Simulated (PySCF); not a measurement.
Cartesian coordinates (Å):
SMILES: N=C([CH2])[CH2]
```xyz
9

C     -1.0130    -0.6944     0.0179
C      0.0395     0.2511    -0.0367
C      1.3851    -0.1415     0.1510
N     -0.1810     1.5599    -0.2678
H     -2.0387    -0.3836    -0.1271
H     -0.8216    -1.7422     0.2043
H      1.6498    -1.1718     0.3413
H      2.1642     0.6042     0.1031
H     -1.1844     1.7183    -0.3860
```
Charge 0, spin multiplicity 3.

Estimate the dipole moment, total energy and highest occupied spin orbital that B3LYP-D3(BJ)/def2-TZVP (PySCF) returns for this input.


| Property | Result |
|---|---|
| dipole moment | 2.05 D |
| total energy | -172.0470 Ha |
| highest occupied spin orbital | -6.25 eV |
